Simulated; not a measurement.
N2+, configuration [He] 2s2 2p1 (the NIST ground configuration). All-electron calculation, scalar-relativistic Kohn-Sham, BLYP, spin-polarised, spherical densities, finite nucleus; open shells are filled with parallel spins first; Fermi nuclear charge, rms radius 2.5582 fm. Program: a radial shooting solver on a logarithmic mesh with Libxc functionals.

Unscreened Slater integrals over Kohn-Sham orbitals (hartree). They are taken over the spin-up orbitals.

integral      value
F0(2p,2p)   0.81346
F2(2p,2p)   0.37849
F0(2p,2s)   0.79134
G1(2p,2s)   0.48212
F0(2p,1s)    1.1375
G1(2p,1s)   0.13982
F0(2s,2s)   0.77789
F0(2s,1s)    1.0952
G0(2s,1s)  0.088523
F0(1s,1s)    4.1071

Derived for the open shells (J is the average intra-shell exchange parameter used in DFT+U). 2p: J = F2/5 = 0.07570 hartree.

The run behind this took 0.17 s of wall time on one thread (processor not recorded).
